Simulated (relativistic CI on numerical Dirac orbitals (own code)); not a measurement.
# Cm⁶⁷⁺: computed level list

These numbers are calculated, not measured: Dirac-Coulomb-Breit CI, separate exchange-only KLI orbitals for each configuration, model QED (radiative potential, 1s self-energy scaled to tabulated hydrogen-like ionisation energies), unscaled Slater integrals (own radial code, finite nucleus).

Configurations in the expansion (outside the closed core [Ar]): 3d10 4s, 3d10 4p, 3d10 4d, 3d10 4f, 3d10 5s, 3d10 5p, 3d10 5d, 3d10 5f, 3d10 5g, 3d9 4s2, 3d10 6s, 3d10 6p, 3d10 6d, 3d10 6f, 3d9 4s 4p, 3d10 7s, 3d9 4s 4d, 3d10 8s, 3d9 4s 4f, 3d9 4s 5s, 3d9 4s 5p, 3d9 4s 5d, 3d9 4s 5f. Double excitations out of closed p, d and f shells are left out; levels of such configurations are missing from the list, as are those of other unlisted configurations, and high levels can miss mixing partners.

The lowest level is 3d10 4s 2S_1/2, with 100 % of that term; Hund's rules for 3d10 4s give 2S with J = 1/2, in agreement.

| No. | Configuration | Term | J | E (eV) | % | Landé g | jj configuration (%) |
| --- | --- | --- | --- | --- | --- | --- | --- |
| 1 | 3d10 4s | 2S | 1/2 | 0.00 | 100 | 1.988 | 4s (100) |
| 2 | 3d10 4p | 2P° | 1/2 | 158.61 | 100 | 0.651 | 4p1/2 (100) |
| 3 | 3d10 4p | 2P° | 3/2 | 565.94 | 100 | 1.323 | 4p3/2 (100) |
| 4 | 3d10 4d | 2D | 3/2 | 792.45 | 100 | 0.789 | 4d3/2 (100) |
| 5 | 3d10 4d | 2D | 5/2 | 874.49 | 100 | 1.191 | 4d5/2 (100) |
| 6 | 3d10 4f | 2F° | 5/2 | 1110.02 | 100 | 0.848 | 4f5/2 (100) |
| 7 | 3d10 4f | 2F° | 7/2 | 1135.00 | 100 | 1.134 | 4f7/2 (100) |
| 8 | 3d10 5s | 2S | 1/2 | 2067.13 | 100 | 1.993 | 5s (100) |
| 9 | 3d10 5p | 2P° | 1/2 | 2145.07 | 100 | 0.657 | 5p1/2 (100) |
| 10 | 3d10 5p | 2P° | 3/2 | 2339.28 | 100 | 1.328 | 5p3/2 (100) |
| 11 | 3d10 5d | 2D | 3/2 | 2448.79 | 100 | 0.793 | 5d3/2 (100) |
| 12 | 3d10 5d | 2D | 5/2 | 2489.16 | 100 | 1.194 | 5d5/2 (100) |
| 13 | 3d10 5f | 2F° | 5/2 | 2594.86 | 100 | 0.851 | 5f5/2 (100) |
| 14 | 3d10 5f | 2F° | 7/2 | 2608.77 | 100 | 1.138 | 5f7/2 (100) |
| 15 | 3d10 5g | 2G | 7/2 | 2666.95 | 100 | 0.883 | 5g7/2 (100) |
| 16 | 3d10 5g | 2G | 9/2 | 2673.18 | 100 | 1.106 | 5g9/2 (100) |
| 17 | 3d9 4s2 | 2D | 5/2 | 2936.20 | 100 | 1.180 | 3d5/2^5 (100) |
| 18 | 3d9 4s 4p | 4D° | 5/2 | 3072.91 | 29 | 1.251 | 3d5/2^5 4s 4p1/2 (100) |
| 19 | 3d9 4s 4p | 2F° | 7/2 | 3085.00 | 41 | 1.224 | 3d5/2^5 4s 4p1/2 (100) |
| 20 | 3d9 4s 4p | 2F° | 5/2 | 3086.04 | 38 | 1.132 | 3d5/2^5 4s 4p1/2 (100) |
| 21 | 3d9 4s 4p | 2P° | 3/2 | 3087.20 | 38 | 1.125 | 3d5/2^5 4s 4p1/2 (100) |
| 22 | 3d10 6s | 2S | 1/2 | 3107.01 | 100 | 1.996 | 6s (100) |
| 23 | 3d10 6p | 2P° | 1/2 | 3150.59 | 100 | 0.660 | 6p1/2 (100) |
| 24 | 3d9 4s2 | 2D | 3/2 | 3166.33 | 100 | 0.778 | 3d3/2^3 3d5/2^6 (100) |
| 25 | 3d10 6p | 2P° | 3/2 | 3258.27 | 100 | 1.330 | 6p3/2 (100) |
| 26 | 3d9 4s 4p | 4F° | 3/2 | 3303.45 | 63 | 0.622 | 3d3/2^3 3d5/2^6 4s 4p1/2 (100) |
| 27 | 3d9 4s 4p | 2F° | 5/2 | 3315.40 | 39 | 0.999 | 3d3/2^3 3d5/2^6 4s 4p1/2 (100) |
| 28 | 3d9 4s 4p | 2P° | 3/2 | 3318.38 | 29 | 1.084 | 3d3/2^3 3d5/2^6 4s 4p1/2 (100) |
| 29 | 3d10 6d | 2D | 3/2 | 3319.39 | 100 | 0.795 | 6d3/2 (100) |
| 30 | 3d9 4s 4p | 4D° | 1/2 | 3319.55 | 53 | 0.414 | 3d3/2^3 3d5/2^6 4s 4p1/2 (100) |

Energies count from the lowest computed level; ° marks odd parity. Filled j subshells are mostly left out of the jj labels.

The mean weight of the leading LS term, summed over parents, in these 30 levels is 84 %, and that of the leading jj configuration (from the same eigenvectors) 100 %, so jj coupling describes them better and the LS labels are nominal.

At this charge energies of transitions that change n are usually good to better than 1 %, and those within a shell (Δn = 0) to a few per cent.

LS names give the leading component of a level, which can be under half, so a name can repeat, a term be missing and a line seem to break the LS rules.

Time and hardware: the run behind this needed 1.6 s (wall time) on one thread of Arm Neoverse V1. The host was shared with other jobs, which can slow a run.
